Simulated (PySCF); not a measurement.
How the method moves the HOMO and LUMO of 3-fluoropyridine

Compound: 3-fluoropyridine, C5H4FN.
Geometry (PBE0-D3(BJ)/def2-SVP, Å), atoms numbered from 1 in this order:
```
atom  x, y, z in Å
F1     2.3865    0.1711    0.0514
C2     1.0705   -0.0102    0.0134
C3     0.2111    1.0792    0.0280
C4    -1.1559    0.8179   -0.0098
C5    -1.5839   -0.5091   -0.0601
N6    -0.7480   -1.5442   -0.0756
C7     0.5569   -1.3043   -0.0398
H8     0.6138    2.0934    0.0682
H9    -1.8808    1.6347    0.0002
H10   -2.6536   -0.7433   -0.0892
H11    1.2447   -2.1573   -0.0528
```

Basis pcSseg-1 throughout (PySCF), one geometry. Isolated species at its PBE0-D3(BJ)/def2-SVP geometry, gas phase.

How do the orbital energies, the gap and the dipole change with the method?

```
   method           kind  HOMO (eV)  LUMO (eV)  gap (eV)  μ (D)  SCF cycles
     BLYP            GGA      -5.96      -1.85      4.10   1.95          15
     OPBE            GGA      -6.07      -1.93      4.14   1.94          15
     BP86            GGA      -6.21      -2.13      4.08   1.98          15
    B3LYP  global hybrid      -7.44      -1.30      6.14   2.04          14
     PBE0  global hybrid      -7.67      -1.12      6.55   2.05          14
BHandHLYP  global hybrid      -8.52      -0.06      8.46   2.13          13
       HF   Hartree–Fock      -9.68       2.55     12.23   2.22          12
```

The HOMO spans 3.72 eV, from BLYP down to HF, and the gap runs from 4.08 eV (BP86) to 12.23 eV (HF). Over the methods BLYP (0 %), OPBE (0 %), BP86 (0 %), B3LYP (20 %), PBE0 (25 %), BHandHLYP (50 %), HF (100 %), a straight line through the gap against the share of exact exchange rises by 0.81 eV for each 10 % (correlation coefficient 0.998). The dipole ranges from 1.94 D (OPBE) to 2.22 D (HF). This basis has no diffuse functions.

The vertical ΔSCF ionisation energy at wB97X-D/def2-SVPD is 9.73 eV; −ε(HOMO) comes closest to it with HF (9.68 eV).

Run times: 8 timed runs behind this (inputs of 11 atoms) took 5.5 s to 2.6 min of wall time each (median 17 s), on one thread (processor not recorded). For example: HF/pcSseg-1 NMR shielding, 5.5 s; BHandHLYP/pcSseg-1 NMR shielding, 14 s; PBE0/pcSseg-1 NMR shielding, 15 s; OPBE/pcSseg-1 NMR shielding, 19 s; BP86/pcSseg-1 NMR shielding, 22 s; TDDFT wB97X-D/def2-SVPD, 2.6 min. Each time covers all that its run computed.
